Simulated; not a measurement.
Reactions of C₂H₅FZn (`[CH3][Zn][CH2]F`).

Isolated molecules relaxed with PBE0-D4/def2-TZVP; ΔE leaves out vibrations. CBS: MP2 limit from def2 TZ/QZ plus the TZ coupled-cluster correction, frozen cores. This one scheme is used for every species. DFT in def2-TZVPP. For Ge, Mg outer-core shells are correlated without core-valence functions, which leaves a few kJ/mol of doubt a bond. Scalar relativity is left out up to krypton. Each species was taken in one conformer, which may not be the lowest. Close contacts that the SMILES don't draw, and that count in the energies: Cl···Zn 2.90 Å in `[CH3][Zn][S][Si](Cl)(Cl)Cl`.

```csv
reaction,PBE-D4 (kJ/mol),r2SCAN-D4 (kJ/mol),ωB97M-V (kJ/mol)
`[CH3][Zn][CH2]F` + `FB(S)Cl` → `CSB(F)Cl` + `F[CH2][ZnH]`,34,35,34
`[CH3][Zn][CH2]F` + HCl → `[CH3][Zn][CH2]Cl` + H–F,-40,-39,-39
`[CH3][Zn][CH2]F` + `CO[SiH2]OC` → `C[O][Zn][CH3]` + `CO[SiH2]CF`,48,51,56
`[CH3][Zn][CH2]F` + `[OH][GeH]([F])[SH]` → `[CH3][Zn][F]` + `[OH][GeH]([SH])[CH2]F`,-26,-25,-24
`[CH3][Zn][CH2]F` + `[NH2][Ge][O][SiH3]` → `[NH2][Zn][CH2]F` + `[CH3][Ge][O][SiH3]`,59,62,60
`[CH3][Zn][CH2]F` + `F[SiH2][CH2][AlH2]` → `F[CH2][Zn][F]` + `C[SiH2][CH2][AlH2]`,33,39,44
`[CH3][Zn][CH2]F` + `C[CH2][Mg][F]` → `C[CH](C)[Mg][F]` + `F[CH2][ZnH]`,41,44,41
`[CH3][Zn][CH2]F` + `B[CH2][AlH][CH3]` → `B[CH2][Zn][CH3]` + `[CH3][AlH][CH2]F`,-4,-5,-6
`[CH3][Zn][CH2]F` + `S[Si](Cl)(Cl)Cl` → `[CH3][Zn][S][Si](Cl)(Cl)Cl` + `CF`,-155,-165,-163
`[CH3][Zn][CH2]F` + `F[Si](F)(F)S` → `[CH3][Zn][S][Si](F)(F)F` + `CF`,-153,-163,-161
```

Problem. Give the CCSD(T)/CBS values in the same order. (An estimate is asked.)

Solution. The program gave: 39, -51, 52, -33, 55, 41, 44, -8, -171, -167 kJ/mol.

Largest T1 diagnostic: 0.016, for `F[CH2][Zn][F]`.

Wall-clock times of runs on species here (2 to 13 atoms): PBE-D4/def2-TZVPP single point (29 runs), 0.2 to 5.5 s each on 2 to 4 threads, plus one NVIDIA H100 GPU for 2 of the runs; CCSD(T)/def2-TZVPP single point (19 runs), 0.25 s to 4.7 min each on 2 to 4 threads, plus one NVIDIA H100 GPU for one of the runs. They ran on various AMD EPYC, Arm Neoverse and Intel Xeon processors (where recorded). Some hosts and some GPUs were shared with other jobs. The program was a development build.
